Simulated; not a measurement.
Reactions of `[CH3][Ga]([CH3])[F]`.

Calculated with an electronic-structure code (gas phase, PBE0-D4/def2-TZVP geometries, no zero-point term in ΔE). CBS: MP2 limit from def2 TZ/QZ plus the TZ coupled-cluster correction, frozen cores. This one scheme is used for every species, atoms too. DFT in def2-TZVPP. Open shells (•) are unrestricted, without spin–orbit coupling. Spin–orbit coupling would lower the free atoms: a little for F. Elements past krypton have def2 core potentials. For Ga, Se, Te outer-core shells are correlated without core-valence functions, so the limit isn't a true one: a few kJ/mol of doubt a bond, and 10 to 20 or more in all where bonds break to atoms. Scalar relativity is left out up to krypton. Each species was taken in one conformer, which may not be the lowest.

| reaction | B2PLYP (kJ/mol) | ωB97M-V (kJ/mol) |
| --- | --- | --- |
| `[CH3][Ga]([CH3])[F]` + `CNP` → `CN(C)P` + `[CH3][GaH][F]` | 61 | 58 |
| `[CH3][Ga]([CH3])[F]` + H₂Se → `[CH3][Ga]([CH3])[SeH]` + H–F | -2 | -5 |
| `[CH3][Ga]([CH3])[F]` + `[CH3]`• → `[CH2][Ga]([CH3])[F]`• + CH₄ | -24 | -23 |
| `[CH3][Ga]([CH3])[F]` + `C[SiH](O)[SiH3]` → `CO[SiH](C)[SiH3]` + `[CH3][GaH][F]` | 91 | 90 |
| `[CH3][Ga]([CH3])[F]` + `F[SiH]1C=C1` → `CC1=C[SiH]1F` + `[CH3][GaH][F]` | 19 | 18 |
| `[CH3][Ga]([CH3])[F]` + `[SiH3]`• → `[CH2][Ga]([CH3])[F]`• + SiH₄ | 43 | 42 |
| `[CH3][Ga]([CH3])[F]` + H₂Te → `[CH3][Ga]([CH3])[TeH]` + H–F | -6 | -8 |
| `[CH3][Ga]([CH3])[F]` + F• → `[CH2][Ga]([CH3])[F]`• + H–F | -138 | -133 |
| `[CH3][Ga]([CH3])[F]` + `N[SiH2][SiH](F)S` → `[CH3][Ga]([F])[SH]` + `C[SiH](F)[SiH2]N` | -32 | -28 |
| `[CH3][Ga]([CH3])[F]` + CH₃SH → `C[S][Ga]([CH3])[F]` + CH₄ | -98 | -95 |

Task: Give the CCSD(T)/CBS values in the same order. (An estimate is asked.)

Result: The calculation gave: 62, -16, -22, 98, 24, 44, -24, -145, -29, -97 kJ/mol.

Largest T1 diagnostic: 0.015, for `[SiH3]`•.

Wall times of runs on species here (2 to 15 atoms): PBE0-D4/def2-TZVPP single point (23 runs), 0.15 to 6.5 s each on 2 to 4 threads, plus one NVIDIA H100 GPU for one of the runs; PBE0-D4/def2-TZVP vibrational analysis (21 runs), 1.2 s to 3.7 min each on 2 to 4 threads. They ran on various AMD EPYC, Arm Neoverse and Intel Xeon processors (where recorded). Some hosts and some GPUs were shared, so the times are rough. The program was a development build.
